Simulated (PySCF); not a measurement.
Isomers of C5H16Si2.

All values: wB97X-D/def2-SVPD (PySCF) at PBE0-D3(BJ)/def2-SVP geometries, gas phase, one conformer each. Core orbitals are frozen in the response; Δα² is half the sum of the squared differences of the principal polarisabilities.

Question: Rank by vertical ionisation energy (ΔSCF), lowest first.
A. `[CH3:1][CH:2]([CH3:3])[SiH2:4][CH2:5][CH2:6][SiH3:7]` with C1–C2–Si4–C5 180°, C2–Si4–C5–C6 57°, Si4–C5–C6–Si7 179°
B. `[CH3:1][CH2:2][CH2:3][CH2:4][CH2:5][SiH2:6][SiH3:7]` with C1–C2–C3–C4 180°, C2–C3–C4–C5 180°, C3–C4–C5–Si6 180°, C4–C5–Si6–Si7 -56°
C. `[CH3:1][CH2:2][CH2:3][SiH2:4][CH2:5][CH2:6][SiH3:7]` with C1–C2–C3–Si4 -179°, C2–C3–Si4–C5 180°, C3–Si4–C5–C6 171°, Si4–C5–C6–Si7 64°

Answer: A (9.57 eV), B (9.87 eV), C (10.01 eV).

Question: Rank by dipole moment, highest first.
A. `[CH3:1][CH2:2][CH2:3][CH2:4][CH2:5][SiH2:6][SiH3:7]` with C1–C2–C3–C4 180°, C2–C3–C4–C5 180°, C3–C4–C5–Si6 180°, C4–C5–Si6–Si7 -56°
B. `[CH3:1][CH2:2][CH2:3][SiH2:4][CH2:5][CH2:6][SiH3:7]` with C1–C2–C3–Si4 -179°, C2–C3–Si4–C5 180°, C3–Si4–C5–C6 171°, Si4–C5–C6–Si7 64°
C. `[CH3:1][CH2:2][C@H:3]([CH3:4])[SiH2:5][CH2:6][SiH3:7]` with C1–C2–C3–C4 -63°, C2–C3–Si5–C6 51°, C3–Si5–C6–Si7 58°

Answer: B (1.40 D), A (1.04 D), C (0.73 D).

Question: Rank by polarisability anisotropy Δα, lowest first.
A. `[CH3:1][CH2:2][CH2:3][SiH2:4][CH2:5][CH2:6][SiH3:7]` with C1–C2–C3–Si4 -179°, C2–C3–Si4–C5 180°, C3–Si4–C5–C6 171°, Si4–C5–C6–Si7 64°
B. `[CH3:1][CH2:2][C@H:3]([CH3:4])[SiH2:5][CH2:6][SiH3:7]` with C1–C2–C3–C4 -63°, C2–C3–Si5–C6 51°, C3–Si5–C6–Si7 58°
C. `[CH3:1][CH:2]([CH3:3])[SiH2:4][CH2:5][CH2:6][SiH3:7]` with C1–C2–Si4–C5 180°, C2–Si4–C5–C6 57°, Si4–C5–C6–Si7 179°

Answer: B (2.66 Å³), C (5.02 Å³), A (6.04 Å³).

All values together:

```
                 SMILES  μ (D)  HOMO (eV)  LUMO (eV)  α (Å³)  Δα (Å³)  ΔSCF removal energy (eV)
CC[C@H](C)[SiH2]C[SiH3]   0.73      -9.73       1.92   17.14     2.66                      9.77
      CCC[SiH2]CC[SiH3]   1.40      -9.95       2.03   17.46     6.04                     10.01
      CCCCC[SiH2][SiH3]   1.04      -9.75       1.87   18.11     4.99                      9.87
    CC(C)[SiH2]CC[SiH3]   0.78      -9.53       1.89   17.53     5.02                      9.57
```

Conformers: `[CH3:1][CH2:2][C@H:3]([CH3:4])[SiH2:5][CH2:6][SiH3:7]` with C1–C2–C3–C4 -63°, C2–C3–Si5–C6 51°, C3–Si5–C6–Si7 58°; `[CH3:1][CH2:2][CH2:3][SiH2:4][CH2:5][CH2:6][SiH3:7]` with C1–C2–C3–Si4 -179°, C2–C3–Si4–C5 180°, C3–Si4–C5–C6 171°, Si4–C5–C6–Si7 64°; `[CH3:1][CH2:2][CH2:3][CH2:4][CH2:5][SiH2:6][SiH3:7]` with C1–C2–C3–C4 180°, C2–C3–C4–C5 180°, C3–C4–C5–Si6 180°, C4–C5–Si6–Si7 -56°; `[CH3:1][CH:2]([CH3:3])[SiH2:4][CH2:5][CH2:6][SiH3:7]` with C1–C2–Si4–C5 180°, C2–Si4–C5–C6 57°, Si4–C5–C6–Si7 179°.

Cost: 4 timed runs behind this (TDDFT wB97X-D/def2-SVPD; inputs of 23 atoms) took 7.1 to 16 min of wall time each, on one thread of Arm Neoverse N1 or Intel Xeon at 2.7 GHz. The hosts were shared, so the times are rough.
